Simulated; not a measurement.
Effect of the nuclear size on neutral meitnerium, [Rn] 5f14 6d7 7s2. All-electron calculation, Dirac Kohn-Sham, PBE, spin-unpolarised, spherical densities, finite nucleus; open shells are shared between the two j in proportion to 2j + 1; Fermi nuclear charge, rms radius 6.02 fm. Program: a radial shooting solver on a logarithmic mesh with Libxc functionals. The rms radius is varied about that value; shifts are against it.

rms radius (fm),total energy shift (eV),density at nucleus (e/bohr^3),1s1/2 shift (meV),2s1/2 shift (meV),6s1/2 shift (meV),6p1/2 shift (meV),7s1/2 shift (meV),6d5/2 shift (meV),7p1/2 (empty) shift (meV)
4.8398,-727,3.228e+07,-263000,-54100,-245,-24.2,-23.2,10.0,1.66
5.7066,-195,2.801e+07,-70600,-14500,-65.7,-6.53,-6.22,2.70,0.443
6.0196,0,2.675e+07,0.000,0.000,0.000,0.000,0.000,0.000,0.000
6.2363,136,2.594e+07,49200,10100,45.7,4.56,4.33,-1.88,-0.308
7.5125,950,2.208e+07,344000,70400,319,32.1,30.1,-13.1,-2.13

Slopes of the eigenvalues against <r^2> in GHz/fm^2, as finite differences over the two radii next to the reference (eigenvalue slopes, not the field-shift constants of lines): 1s1/2 4580000, 2s1/2 940000, 6s1/2 4260, 6p1/2 424, 7s1/2 403, 6d5/2 -175, 7p1/2 (empty) -28.7.

Time and hardware: 5 timed runs behind this needed 0.18 s of wall time each, on one thread (processor not recorded).
